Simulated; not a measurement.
Program: an electronic-structure code.

Input file:

```yaml
crystal:
  periodic: [false, false, false]
  atoms:
    - { symbol: B, position_ang: [-1.461518, 0.464768, -0.669109] }
    - { symbol: Se, position_ang: [-0.663459, -0.531176, 0.740803] }
    - { symbol: S, position_ang: [1.569302, -0.171846, 0.211403] }
    - { symbol: H, position_ang: [-2.660206, 0.403, -0.572829] }
    - { symbol: H, position_ang: [-0.843436, 1.053464, -1.507895] }
    - { symbol: H, position_ang: [2.024755, 0.227499, 1.434387] }
    - { symbol: H, position_ang: [2.034562, -1.44571, 0.363229] }
magnetization:
  spin_polarized: true
  initial_magnetization: 1
total_charge: 1
basis:
  gaussian: { orbitals: def2-SVP }
hamiltonian:
  xc: r2scan
  dispersion: d4
neb:
  order_check: false
  images: 7
  f_tol: 0.05
  max_iterations: 8
  final_atoms:
    - { symbol: B, position_ang: [-1.25240167, 0.40023157, -0.55371315] }
    - { symbol: Se, position_ang: [-0.8433391, -0.69650848, 0.93797766] }
    - { symbol: S, position_ang: [1.49396897, -0.63961376, 1.04674488] }
    - { symbol: H, position_ang: [-2.45038253, 0.43717688, -0.68803656] }
    - { symbol: H, position_ang: [-0.45409422, 0.9656345, -1.24525671] }
    - { symbol: H, position_ang: [1.71244901, 0.65833781, 0.6937579] }
    - { symbol: H, position_ang: [1.79379954, -1.12525951, -0.19148502] }
  initial_path:
    images:
      - { positions_ang: [[-1.461518, 0.464768, -0.669109], [-0.663459, -0.531176, 0.740803], [1.569302, -0.171846, 0.211403], [-2.660206, 0.403, -0.572829], [-0.843436, 1.053464, -1.507895], [2.024755, 0.227499, 1.434387], [2.034562, -1.44571, 0.363229]] }
      - { positions_ang: [[-1.43722604, 0.45188116, -0.6432481], [-0.68537159, -0.56868199, 0.75483109], [1.56938842, -0.23542822, 0.30551423], [-2.62553383, 0.42450967, -0.59849235], [-0.79338755, 1.03910191, -1.44772532], [1.96448113, 0.36734777, 1.36283804], [2.00764947, -1.47873128, 0.2662714]] }
      - { positions_ang: [[-1.41293408, 0.43899432, -0.6173872], [-0.70728419, -0.60618799, 0.76885918], [1.56947484, -0.29901045, 0.39962546], [-2.59086166, 0.44601934, -0.62415569], [-0.74333909, 1.02473981, -1.38755565], [1.90420725, 0.50719653, 1.29128909], [1.98073693, -1.51175257, 0.16931381]] }
      - { positions_ang: [[-1.38864212, 0.42610749, -0.5915263], [-0.72919678, -0.64369398, 0.78288727], [1.56956125, -0.36259267, 0.49373669], [-2.5561895, 0.467529, -0.64981904], [-0.69329064, 1.01037772, -1.32738597], [1.84393338, 0.6470453, 1.21974013], [1.9538244, -1.54477385, 0.07235621]] }
      - { positions_ang: [[-1.36435016, 0.41322065, -0.5656654], [-0.75110937, -0.68119998, 0.79691537], [1.56964767, -0.4261749, 0.58784792], [-2.52151733, 0.48903867, -0.67548239], [-0.64324219, 0.99601563, -1.26721629], [1.78365951, 0.78689406, 1.14819117], [1.92691187, -1.57779514, -0.02460138]] }
      - { positions_ang: [[-1.33636304, 0.40997338, -0.56267733], [-0.7741668, -0.6850271, 0.83218094], [1.550728, -0.47953461, 0.70257216], [-2.50373363, 0.47607322, -0.67862093], [-0.5959552, 0.98842035, -1.2617264], [1.76585688, 0.754755, 1.03458285], [1.89363379, -1.46466123, -0.06632229]] }
      - { positions_ang: [[-1.30837591, 0.40672611, -0.55968927], [-0.79722424, -0.68885423, 0.86744651], [1.53180832, -0.53289433, 0.8172964], [-2.48594993, 0.46310777, -0.68175948], [-0.54866821, 0.98082507, -1.2562365], [1.74805426, 0.72261593, 0.92097454], [1.8603557, -1.35152732, -0.1080432]] }
      - { positions_ang: [[-1.28038879, 0.40347884, -0.55670121], [-0.82028167, -0.69268136, 0.90271209], [1.51288865, -0.58625405, 0.93202064], [-2.46816623, 0.45014232, -0.68489802], [-0.50138121, 0.97322978, -1.25074661], [1.73025164, 0.69047687, 0.80736622], [1.82707762, -1.23839342, -0.14976411]] }
      - { positions_ang: [[-1.25240167, 0.40023157, -0.55371315], [-0.8433391, -0.69650848, 0.93797766], [1.49396897, -0.63961376, 1.04674488], [-2.45038253, 0.43717688, -0.68803656], [-0.45409422, 0.9656345, -1.24525671], [1.71244901, 0.65833781, 0.6937579], [1.79379954, -1.12525951, -0.19148502]] }
```

Run as:

```bash
$ dft run input.yaml --threads 2 --pin off --max-ram 3072MiB --backend cpu --events-out ev --progress --plain --runs-dir out
```

What happens when this is run?

The program refused the input.

```
Error: a molecule whose nuclei and cores have a total charge of 59 cannot have a net charge of 1 together with 1 unpaired electrons
```

Run time: the r2SCAN-D4/def2-SVP path search behind this (7 atoms in its input) lasted 0.04 s of wall time on 2 threads of Intel Xeon Platinum 8175M (Skylake/Cascade Lake), with a peak memory of 0.052 GiB. The host was shared with other jobs. The program was a development build.
